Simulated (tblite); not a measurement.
Compound: C₂H₁₁GeNSi.
Z-matrix (Å and degrees, GFN2-xTB geometry), rows numbered from 1:
```
C 
C   1  1.5220
Si  2  1.8965  1  113.17
N   3  1.7332  2  106.18  1   178.43
Ge  4  1.8139  3  127.70  2   -31.66
H   1  1.0877  2  110.62  3   -60.17
H   1  1.0893  2  111.24  3   179.60
H   1  1.0879  2  110.51  3    59.39
H   2  1.0938  1  109.21  3   121.82
H   2  1.0918  1  109.22  3  -122.17
H   3  1.4685  2  112.42  1   -65.68
H   3  1.4744  2  109.84  1    56.90
H   4  1.0068  3  114.18  2   169.76
H   5  1.4955  4  108.77  3    66.33
H   5  1.5026  4  111.69  3   -54.00
H   5  1.4967  4  106.70  3  -174.22
```

Computed values, GFN2-xTB/tblite, gas phase, harmonic and unscaled. This tight-binding method is rough: wavenumbers can miss measured ones by several per cent, in bad cases by 10 to 20. Modes of hydrogen on germanium and silicon can be 10 to 20 % off. One conformer, not necessarily the lowest.

Harmonic wavenumbers (cm⁻¹): 46.4, 61.2, 93.5, 124.1, 187.8, 220.0, 293.3, 312.2, 475.3, 508.5, 556.6, 574.3, 609.1, 700.5, 740.6, 754.0, 770.2, 797.8, 819.9, 849.1, 921.7, 977.5, 1019.1, 1084.7, 1150.9, 1238.4, 1287.6, 1419.7, 1477.8, 1512.8, 1514.0, 1944.2, 2015.2, 2053.0, 2150.8, 2209.8, 2940.7, 2970.4, 3009.1, 3026.6, 3034.5, 3460.8.

A = 5022, B = 1029, C = 886.8 MHz; mass 150.987 u (most abundant isotopes); point group C1, symmetry number 1.

Zero-point energy?

½Σν̃ = 25957 cm⁻¹ = 310.51 kJ/mol.

Give the ideal-gas entropy at 350 K and 1 bar in the rigid-rotor, harmonic-oscillator model (classical rotation).

Translation 174.76, rotation 121.83, vibration 137.37: S = 434.0 J/(mol K).

And Cp and H(350 K) − H(0)?

Cp = 168.12 J/(mol K), of which vibrations give 134.86 (their classical limit is 42 R = 349.2); H(350 K) − H(0) = 36.13 kJ/mol without the zero-point energy, 24.49 from vibrations.

What must be added to the electronic energy to get the Gibbs energy at 350 K and 1 bar?

ZPE + [H(350 K) − H(0)] − T·S = 310.51 + 36.13 − 151.89 = 194.75 kJ/mol.

Which modes carry the vibrational entropy at 350 K?

46.4 cm⁻¹: 22.10; 61.2 cm⁻¹: 19.81; 93.5 cm⁻¹: 16.32; 124.1 cm⁻¹: 14.00; 187.8 cm⁻¹: 10.67; 220.0 cm⁻¹: 9.43 J/(mol K); the other 36 give 45.05 together.

How do the functions run with temperature in this model?

```json
{"T (K)": "150", "S (J/(mol K))": "326.8", "Cp (J/(mol K))": "94.1", "H − H(0) (kJ/mol)": "9.78", "G − H(0) (kJ/mol)": "-39.24", "ln q(vib)": "3.18"}
{"T (K)": "250", "S (J/(mol K))": "383.6", "Cp (J/(mol K))": "132.1", "H − H(0) (kJ/mol)": "21.07", "G − H(0) (kJ/mol)": "-74.84", "ln q(vib)": "5.68"}
{"T (K)": "298.15", "S (J/(mol K))": "408.5", "Cp (J/(mol K))": "150.1", "H − H(0) (kJ/mol)": "27.87", "G − H(0) (kJ/mol)": "-93.91", "ln q(vib)": "6.85"}
{"T (K)": "400", "S (J/(mol K))": "457.5", "Cp (J/(mol K))": "184.0", "H − H(0) (kJ/mol)": "44.94", "G − H(0) (kJ/mol)": "-138.05", "ln q(vib)": "9.30"}
{"T (K)": "600", "S (J/(mol K))": "542.2", "Cp (J/(mol K))": "234.2", "H − H(0) (kJ/mol)": "87.07", "G − H(0) (kJ/mol)": "-238.25", "ln q(vib)": "13.93"}
{"T (K)": "900", "S (J/(mol K))": "647.2", "Cp (J/(mol K))": "283.0", "H − H(0) (kJ/mol)": "165.26", "G − H(0) (kJ/mol)": "-417.23", "ln q(vib)": "20.31"}
```

q(vib) and H(0) count from the zero-point level.

Blend soft modes into free rotors: weight 1/[1 + (100 cm⁻¹/ν̃)⁴] for the oscillator and the rest for a rotor with moment μB/(μ + B), μ = h/(8π²ν), B = 10⁻⁴⁴ kg m². What vibrational entropy results?

124.20 J/(mol K) in place of 137.37, which changes −T·S at 350 K by +4.61 kJ/mol.

Hindered rotation and anharmonicity are outside this model. Other conformers, if any are populated, would add a mixing term that is left out. The structure is chiral; the term R ln 2 for an equal mix with its mirror image is left out.

Run time: the GFN2-xTB harmonic vibrations run behind this (16 atoms in its input) took 0.43 s of wall time on one thread of Arm Neoverse V2. The host was shared, so the time is rough.
